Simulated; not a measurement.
Stepwise reaction of `C=C[CH2][Ge]([F])([F])[CH2]C=C` with hydrogen, as a gas-phase model of exchange steps in deposition or etching. ΔE in kJ/mol.

Program: an electronic-structure code. Geometries: PBE0-D4/def2-TZVP. ΔE: electronic, gas phase. CCSD(T)/CBS is the MP2 limit (def2-TZVPP, def2-QZVPP) plus CCSD(T) − MP2 in def2-TZVPP, frozen cores. This one scheme is used for every species. DFT in def2-TZVPP. B3LYP here is the variant with VWN-RPA as its local correlation; programs differ in this. For Ge outer-core shells are correlated without core-valence functions, which leaves a few kJ/mol of doubt a bond. Scalar relativity is left out up to krypton. Each species was taken in one conformer, which may not be the lowest.

| step | reaction | PBE-D4 | B3LYP-D4 | ωB97M-V | CCSD(T)/CBS |
| --- | --- | --- | --- | --- | --- |
| 2 | `C=C[CH2][GeH]([F])[F]` + H₂ → `[F][GeH2][F]` + `C=CC` | -13.2 | -17.7 | -17.7 | -12.0 |

Q: Give the row of step 1, `C=C[CH2][Ge]([F])([F])[CH2]C=C` + H₂ → `C=C[CH2][GeH]([F])[F]` + `C=CC`. (Estimate.)

A: Computed: 
```
step                                                                  reaction  PBE-D4  B3LYP-D4  ωB97M-V  CCSD(T)/CBS
   1  `C=C[CH2][Ge]([F])([F])[CH2]C=C` + H₂ → `C=C[CH2][GeH]([F])[F]` + `C=CC`   -15.7     -19.4    -20.6        -15.7
```

Q: By hand: ΔE of the 2 steps together at CCSD(T)/CBS.

A: (-15.7) + (-12.0) = -27.7 kJ/mol, or -13.8 kJ/mol a step.

In ΔE the steps differ by no more than 3.7 kJ/mol. All are downhill at CCSD(T)/CBS. PBE-D4 differs from CCSD(T)/CBS by -1.2 to 0.0 kJ/mol a step. Only this route is followed, and other bonds may react first. Isolated molecules leave out the surface, adducts and barriers. Largest T1 diagnostic: 0.012.

Wall times of runs on species here (2 to 12 atoms): CCSD(T)/def2-QZVPP single point, 0.15 s on 2 threads; PBE0-D4/def2-TZVP vibrational analysis (4 runs), 0.15 s to 2.4 min each on 2 to 3 threads, plus one NVIDIA H100 GPU for one of the runs. The processor wasn't recorded. Some GPUs were shared with other jobs. The program was a development build.
